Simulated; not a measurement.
Values are calculated unless marked as measured or tabulated.
Neutral californium, 98 electrons, occupied as [Rn] 5f8 6d4 (not the ground configuration). Code: a radial shooting solver on a logarithmic mesh with Libxc functionals. Model: Dirac Kohn-Sham, PBE, spin-unpolarised, spherical densities, point nucleus; open shells are shared between the two j in proportion to 2j + 1.

Radial electron density D(r) = 4 pi r^2 rho(r):

r (bohr)   D(r) (e/bohr)
0.0005125          14.44
0.0007058          21.73
0.0009719          32.22
0.001338           46.83
0.001843           66.24
0.002538           90.23
0.003468           116.1
0.004776           140.7
0.006577           156.1
0.009057           156.3
0.01247            144.3
0.01718            137.3
0.02365            155.2
0.03257            186.6
0.04486            186.8
0.06178            159.0
0.0844             171.1
0.1162             187.3
0.1601             135.3
0.2204             130.2
0.3035             130.2
0.418              66.93
0.5757             48.41
0.7928             36.82
1.092              20.26
1.503              11.49
2.07               4.995
2.829              1.825
3.895             0.7058
5.364             0.2472
7.387            0.05865
10.17           0.007799

D(r) has 4 maxima, at r = 0.00772, 0.0382, 0.108, 0.263 bohr, and minima at 0.0165, 0.0675, 0.189 bohr, inside which lie 2.11, 10.82, 30.25 electrons.

The run behind this needed 0.32 s of wall time on one thread (processor not recorded).
